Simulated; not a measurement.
`[CH3][Ga]([NH2])[NH2]` + `NC(O)O` → `[NH2][Ga]([NH2])[NH2]` + `CC(O)O`  (formal exchange of groups at a Ga–C bond)

Gas-phase electronic energies from the program, PBE0-D4/def2-TZVP geometries. CCSD(T)/CBS adds triple-zeta CCSD(T) − MP2 to the extrapolated MP2 energy (def2 sets, frozen cores). DFT in def2-TZVPP. B3LYP here is the variant with VWN-RPA as its local correlation; programs differ in this. HSE06 is defined as in plane-wave codes. For Ga outer-core shells are correlated without core-valence functions, which leaves a few kJ/mol of doubt a bond. Scalar relativity is left out up to krypton. Each species was taken in one conformer, which may not be the lowest.

(1) Is it downhill or uphill in electronic energy at CCSD(T)/CBS, and by how much? (An estimate is asked.)

(2) What do these levels give: B3LYP-D4, B3LYP, HSE06, HF/def2-SVP, MP2/def2-SVP, MP2/CBS(def2)? (Best estimate.)

Largest T1 diagnostic among the species: 0.012.

Answers

(1) Computed: Downhill: ΔE = -0.43 eV.

(2) Computed: B3LYP-D4 -0.38, B3LYP -0.38, HSE06 -0.34, HF/def2-SVP -0.37, MP2/def2-SVP -0.40, MP2/CBS(def2) -0.45 eV.

From BLYP to BHLYP (50 % exact exchange), in def2-TZVPP and without D4, ΔE moves by −0.05 eV. At CCSD(T), def2-SVP lies +0.05 eV from the extrapolated value and def2-TZVPP +0.02 eV.

Wall-clock times of runs on species here (9 to 11 atoms): PBE0-D4/def2-TZVPP single point (4 runs), 1.8 to 3.2 s each; PBE0-D4/def2-TZVP vibrational analysis (4 runs), 80 s to 2 min each. They ran on 2 to 4 threads of Arm Neoverse V1 or Arm Neoverse V2 (where recorded). Some hosts were shared, and the program was a development build.
